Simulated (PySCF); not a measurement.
## Run record: C28H14N8S3

The script drives PySCF SCF with an in-house response code with single-precision fitted integrals, so total energies wander by about 1e-6 Eh between cycles (the fitting error itself is about 1e-3 Eh and cancels in differences); atoms count from 0. Kgrid is the grid level of the response kernel; vcut the energy (Eh) above which virtual orbitals leave the response; delta the states run by ΔSCF (the anion only where the lumo is low enough to bind); pop asks for populations, which are stored and not printed; grid is the SCF grid level (2 if not given).

The basis has no diffuse functions, so the polarisability comes out too low.

Job and coordinates (Å):

```
{"job": {"kind": "uv", "basis": "6-31G*", "grid": 1, "kgrid": 0, "vcut": 1.5, "nstates": 6, "ntriplets": 2, "tda": false, "delta": ["ip_vertical"], "pop": true, "xc": "PBE0"}, "charge": 0, "multiplicity": 1}
C     -9.415003    -0.590679    -0.602810
C     -8.037458    -0.720843    -0.597735
C     -7.264834     0.319478    -0.080754
C     -5.803351     0.245171    -0.060057
C     -5.004018     1.359960    -0.203407
C     -3.606505     1.301922    -0.185019
C     -2.904482     0.122948    -0.024264
C     -1.449621     0.081570    -0.001615
C     -0.730662    -1.038570    -0.373399
C      0.666284    -1.079708    -0.378827
C      1.452128    -0.003622    -0.012326
C      2.906744    -0.046151    -0.045826
C      3.674862     1.090076    -0.211932
C      5.073213     1.067128    -0.242968
C      5.807516    -0.092183    -0.104370
C      7.270650    -0.103178    -0.137430
C      7.977601    -1.186570    -0.660382
C      9.360314    -1.136514    -0.676728
N     10.063712    -0.113410    -0.221413
C      9.397417     0.913697     0.278331
C      8.016565     0.974081     0.345119
C      5.062141    -1.283703     0.068321
N      5.543231    -2.514202     0.251094
S      4.319925    -3.535377     0.436653
N      3.116447    -2.482269     0.291996
C      3.620923    -1.264184     0.093279
C      0.756795     1.161206     0.404084
N      1.284674     2.298934     0.856958
S      0.101988     3.310340     1.252804
N     -1.140808     2.369749     0.866646
C     -0.683964     1.203371     0.409601
C     -3.687061    -1.051825     0.120609
N     -3.253122    -2.297500     0.314998
S     -4.514770    -3.278459     0.471219
N     -5.677918    -2.187699     0.295503
C     -5.127170    -0.987662     0.107259
C     -7.942921     1.438607     0.406894
C     -9.325396     1.459158     0.349535
N    -10.054078     0.472194    -0.143580
H    -10.043139    -1.376923    -1.000512
H     -7.567930    -1.608769    -0.987316
H     -5.466208     2.323138    -0.360014
H     -3.055294     2.220756    -0.300721
H     -1.268175    -1.920475    -0.681933
H      1.149285    -1.991190    -0.692131
H      3.177451     2.039374    -0.324577
H      5.590066     2.001667    -0.402289
H      7.454683    -2.045739    -1.046282
H      9.938143    -1.958616    -1.078567
H     10.006217     1.730048     0.645027
H      7.531824     1.831810     0.785413
H     -7.405421     2.266996     0.841904
H     -9.882985     2.309761     0.719853
```

Command:

```bash
OMP_NUM_THREADS=2 python large_run.py task.json out
```

**Question.** What does the program print?

**Answer.** 
```
start: PBE on a coarse grid of 49516 points
cycle   1  E = -2705.7178404805  dE =  7.906e+00  |g| = 1.088e+00  |ddm| = 9.760e+00
cycle   2  E = -2704.8625829843  dE =  8.553e-01  |g| = 1.982e+00  |ddm| = 4.444e+00
cycle   3  E = -2705.9810348249  dE = -1.118e+00  |g| = 4.972e-01  |ddm| = 3.318e+00
cycle   4  E = -2706.0365760286  dE = -5.554e-02  |g| = 2.893e-01  |ddm| = 9.941e-01
cycle   5  E = -2706.0486153120  dE = -1.204e-02  |g| = 2.072e-01  |ddm| = 5.122e-01
cycle   6  E = -2706.0592178003  dE = -1.060e-02  |g| = 5.606e-02  |ddm| = 2.689e-01
cycle   7  E = -2706.0599036150  dE = -6.858e-04  |g| = 1.875e-02  |ddm| = 7.579e-02
cycle   8  E = -2706.0599843053  dE = -8.069e-05  |g| = 5.819e-03  |ddm| = 2.638e-02
final grid: 217889 points
cycle   9  E = -2705.7479599843  dE = -1.895e-02  |g| = 6.364e-02  |ddm| = 1.176e+00
cycle  10  E = -2705.7474304594  dE =  5.295e-04  |g| = 7.720e-02  |ddm| = 1.916e-01
cycle  11  E = -2705.7489868328  dE = -1.556e-03  |g| = 2.424e-02  |ddm| = 1.305e-01
cycle  12  E = -2705.7491591413  dE = -1.723e-04  |g| = 4.725e-03  |ddm| = 3.475e-02
cycle  13  E = -2705.7491615175  dE = -2.376e-06  |g| = 2.210e-03  |ddm| = 7.710e-03
cycle  14  E = -2705.7491625438  dE = -1.026e-06  |g| = 8.233e-04  |ddm| = 3.558e-03
cycle  15  E = -2705.7491613047  dE =  1.239e-06  |g| = 5.205e-04  |ddm| = 1.546e-03
cycle  16  E = -2705.7491635990  dE = -2.294e-06  |g| = 1.181e-04  |ddm| = 7.142e-04
cycle  17  E = -2705.7491593741  dE =  4.225e-06  |g| = 7.482e-05  |ddm| = 2.567e-04
converged SCF energy = -2705.7491593741
Vertical ionisation energy (delta-SCF) = 7.0010 eV   <S^2> = 0.771

Static polarisability (au): isotropic 492.210, principal 154.836 429.816 891.977

Singlet excitations
state   eV       nm        f      main configurations
  1   2.4840    499.1   0.97537   H->L 0.98
  2   2.9181    424.9   0.00136   H->L+1 0.96
  3   3.0566    405.6   0.01178   H->L+2 0.97
  4   3.3076    374.8   0.00258   H-1->L 0.95
  5   3.5487    349.4   0.00041   H-2->L 0.85, H-3->L+1 0.11
  6   3.5546    348.8   0.00122   H-3->L 0.85, H-2->L+1 0.11

Triplet excitations (Tamm-Dancoff, eV): 1.6720 2.1268
```

**Question.** Roughly how long does this take on 2 threads of Arm Neoverse V2 (shared host), and how large is the basis?

**Answer.** About 7.6 min of wall time, peak memory 1.9 GiB; 586 basis functions and 2302 fitting functions.
